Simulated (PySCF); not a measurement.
C4H5, charge +1, singlet, geometry from GFN2-xTB (a state made from the parent by changing its charge); MP2/STO-3G (PySCF).

PySCF was given this input:
```python
from pyscf import gto, scf, mp

mol = gto.M(
    atom='''
C    -1.728995    0.636489   -0.054494
C    -0.576655    0.187998    0.185136
C     0.669524   -0.300407    0.472681
C     1.591701   -0.520324   -0.499252
H    -2.595569    0.016892   -0.270787
H    -1.984917    1.692840   -0.070609
H     0.893417   -0.506518    1.515307
H     1.381736   -0.319412   -1.540836
H     2.571881   -0.906340   -0.257496
''',
    basis='sto-3g',
    charge=1,
    spin=0,
    verbose=4,
)

mf = scf.RHF(mol)
mf.kernel()

pt = mp.MP2(mf, frozen=4)
pt.kernel()
print('E(MP2) = %.10f' % pt.e_tot)
```

It wrote (shortened):

```
PySCF version 2.14.0

[INPUT] verbose = 4
[INPUT] num. atoms = 9
[INPUT] num. electrons = 28
[INPUT] charge = 1
[INPUT] spin (= nelec alpha-beta = 2S) = 0
[INPUT] symmetry False subgroup None
[INPUT] Mole.unit = angstrom
[INPUT] Symbol           X                Y                Z      unit          X                Y                Z       unit  Magmom
[INPUT]  1 C     -1.728995000000   0.636489000000  -0.054494000000 AA   -3.267327020742   1.202789891298  -0.102978735432 Bohr   0.0
[INPUT]  2 C     -0.576655000000   0.187998000000   0.185136000000 AA   -1.089720018361   0.355264731966   0.349856335797 Bohr   0.0
[INPUT]  3 C      0.669524000000  -0.300407000000   0.472681000000 AA    1.265216993823  -0.567686955902   0.893237634286 Bohr   0.0
[INPUT]  4 C      1.591701000000  -0.520324000000  -0.499252000000 AA    3.007878962196  -0.983269856038  -0.943449547141 Bohr   0.0
[INPUT]  5 H     -2.595569000000   0.016892000000  -0.270787000000 AA   -4.904914547411   0.031921253696  -0.511713268093 Bohr   0.0
[INPUT]  6 H     -1.984917000000   1.692840000000  -0.070609000000 AA   -3.750949509993   3.199003972709  -0.133431671929 Bohr   0.0
[INPUT]  7 H      0.893417000000  -0.506518000000   1.515307000000 AA    1.688313445031  -0.957180297162   2.863515224636 Bohr   0.0
[INPUT]  8 H      1.381736000000  -0.319412000000  -1.540836000000 AA    2.611102616452  -0.603601200900  -2.911758042870 Bohr   0.0
[INPUT]  9 H      2.571881000000  -0.906340000000  -0.257496000000 AA    4.860150714973  -1.712734375738  -0.486596918171 Bohr   0.0

nuclear repulsion = 97.1407784312672
number of shells = 17
number of NR pGTOs = 75
number of NR cGTOs = 25
basis = sto-3g
ecp = {}

******** <class 'pyscf.scf.hf.RHF'> ********
method = RHF
initial guess = minao
damping factor = 0
level_shift factor = 0
DIIS = <class 'pyscf.scf.diis.CDIIS'>
diis_start_cycle = 1
diis_space = 8
diis_damp = 0
SCF conv_tol = 1e-09
SCF conv_tol_grad = None
SCF max_cycles = 50
direct_scf = True
direct_scf_tol = 1e-13
Set gradient conv threshold to 3.16228e-05
Initial guess from minao.
init E= -153.296226138182
  HOMO = -0.215010503709217  LUMO = -0.00227382589576774  gap/eV = 5.78886
cycle= 1 E= -152.124273510631  delta_E= 1.17  |g|= 0.342  |ddm|= 3.81
  HOMO = -0.645979891891779  LUMO = -0.200717848155404  gap/eV = 12.11620
cycle= 2 E= -152.169292862014  delta_E= -0.045  |g|= 0.119  |ddm|= 0.596
  HOMO = -0.61424833861801  LUMO = -0.143740874494612  gap/eV = 12.80316
cycle= 3 E= -152.17408521528  delta_E= -0.00479  |g|= 0.0467  |ddm|= 0.185
  HOMO = -0.616927257525584  LUMO = -0.142316575502352  gap/eV = 12.91481
cycle= 4 E= -152.175157901588  delta_E= -0.00107  |g|= 0.0146  |ddm|= 0.0812
  HOMO = -0.619197134599759  LUMO = -0.142550512684847  gap/eV = 12.97022
cycle= 5 E= -152.175282870606  delta_E= -0.000125  |g|= 0.00545  |ddm|= 0.0254
  HOMO = -0.619005651571426  LUMO = -0.141494973269659  gap/eV = 12.99373
cycle= 6 E= -152.175308357257  delta_E= -2.55e-05  |g|= 0.00167  |ddm|= 0.0144
  HOMO = -0.618580743164916  LUMO = -0.140917883237126  gap/eV = 12.99787
cycle= 7 E= -152.175309972499  delta_E= -1.62e-06  |g|= 0.000186  |ddm|= 0.00437
  HOMO = -0.618594318774778  LUMO = -0.140903286769375  gap/eV = 12.99864
cycle= 8 E= -152.175309985135  delta_E= -1.26e-08  |g|= 6.66e-05  |ddm|= 0.000273
  HOMO = -0.618580442654373  LUMO = -0.140902898511094  gap/eV = 12.99827
cycle= 9 E= -152.175309988162  delta_E= -3.03e-09  |g|= 1.66e-05  |ddm|= 0.00017
  HOMO = -0.6185795010123  LUMO = -0.140902459955493  gap/eV = 12.99825
cycle= 10 E= -152.175309988349  delta_E= -1.88e-10  |g|= 4.49e-06  |ddm|= 4.23e-05
  HOMO = -0.61857985348284  LUMO = -0.1409027652291  gap/eV = 12.99826
Extra cycle  E= -152.175309988361  delta_E= -1.15e-11  |g|= 1.86e-06  |ddm|= 7.91e-06
converged SCF energy = -152.175309988361

******** <class 'pyscf.mp.mp2.RMP2'> ********
nocc = 10, nmo = 21
frozen orbitals 4
E(RMP2) = -152.401627544385  E_corr = -0.226317556024407
E(SCS-RMP2) = -152.412462211664  E_corr = -0.237152223302975
E_corr(same-spin) = -0.0397255891457471
E_corr(oppo-spin) = -0.18659196687866
E(MP2) = -152.4016275444
```
